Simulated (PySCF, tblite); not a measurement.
Isomers of C5H12NPSi, one GFN2-xTB conformer each. Single-point energies are computed at PBE0/pcSseg-1 (PySCF, gas phase, no added dispersion term), electronic only.

```json
{"SMILES": "[SiH3]/C=P\\N1CCCC1", "GFN2-xTB relative energy (kcal/mol)": "0.0"}
{"SMILES": "C=C[P@@]1(=N[SiH3])C[C@H]1C", "GFN2-xTB relative energy (kcal/mol)": "29.1"}
{"SMILES": "CC(C)(CC#N)[SiH2]P", "GFN2-xTB relative energy (kcal/mol)": "14.8"}
```

Conformers: `[SiH3:1]/[CH:2]=[P:3]\[N:4]1[CH2:5][CH2:6][CH2:7][CH2:8]1` with C2–P3–N4–C5 -33°, P3–N4–C5–C6 -128°, N4–C5–C6–C7 -1°, C5–C6–C7–C8 -21°, C6–C7–C8–N4 36°; `[CH2:1]=[CH:2][P@@:3]1(=[N:4][SiH3:5])[CH2:6][C@H:7]1[CH3:8]` with C1–C2–P3–N4 2°; `[CH3:1][C:2]([CH3:3])([CH2:4][C:5]#[N:6])[SiH2:7][PH2:8]` with C1–C2–C4–C5 63°, C1–C2–Si7–P8 -168°, C2–Si7–P8–H 94° and -173°.

Question: What does PBE0/pcSseg-1 give for the same structures?

Answer: 
| SMILES | PBE0/pcSseg-1 E (Eh) | PBE0/pcSseg-1 (kcal/mol) | GFN2-xTB (kcal/mol) | point group |
| --- | --- | --- | --- | --- |
| CC(C)(CC#N)[SiH2]P | -882.72450 | 0.0 | 14.8 | C1 |
| [SiH3]/C=P\N1CCCC1 | -882.71060 | 8.7 | 0.0 | C1 |
| C=C[P@@]1(=N[SiH3])C[C@H]1C | -882.67649 | 30.1 | 29.1 | C1 |

GFN2-xTB puts [SiH3]/C=P\N1CCCC1 lowest instead; measured from each level's own lowest isomer, the values differ by up to 14.8 kcal/mol (CC(C)(CC#N)[SiH2]P: 14.8 against 0.0). As drawn, the lowest has a C≡N group and an Si–C bond, which the highest lacks; the highest has a three-membered ring and a C=C bond outside aromatic rings, which the lowest lacks.

Question: Which frontier levels, dipoles and rotational constants go with these structures?

Answer: 
| SMILES | HOMO (eV, PBE0/pcSseg-1) | LUMO (eV) | dipole (D) | A, B, C (MHz) |
| --- | --- | --- | --- | --- |
| CC(C)(CC#N)[SiH2]P | -7.68 | 0.11 | 3.22 | 1571, 1173, 880.0 |
| [SiH3]/C=P\N1CCCC1 | -6.12 | -1.18 | 2.60 | 2619, 882.8, 704.6 |
| C=C[P@@]1(=N[SiH3])C[C@H]1C | -6.53 | -0.96 | 3.95 | 2160, 969.7, 753.2 |

Question: What happens when harmonic zero-point energies from GFN2-xTB frequencies are added?

Answer: 
```csv
SMILES,ZPE (kcal/mol),electronic (kcal/mol),with ZPE (kcal/mol)
CC(C)(CC#N)[SiH2]P,96.0,0.0,0.0
[SiH3]/C=P\N1CCCC1,98.7,8.7,11.5
C=C[P@@]1(=N[SiH3])C[C@H]1C,94.8,30.1,28.9
```

The zero-point energies span 3.9 kcal/mol. The order is unchanged.

Question: As an exercise, what shares would exp(−E/RT) give at 2000 K from these electronic energies alone (no entropy, no degeneracies)?

Answer: RT = 3.974 kcal/mol: CC(C)(CC#N)[SiH2]P 89.9 %, [SiH3]/C=P\N1CCCC1 10.0 %, C=C[P@@]1(=N[SiH3])C[C@H]1C under 0.1 %.

Wall time of the runs with 20 atoms in the input, where recorded: PBE0/pcSseg-1 NMR shielding in PySCF (3 runs), 37 s to 2.5 min each. They ran on one thread of Arm Neoverse N1 or Arm Neoverse V2 (where recorded). The times give a sense of scale. Some hosts were shared, so the times are rough.
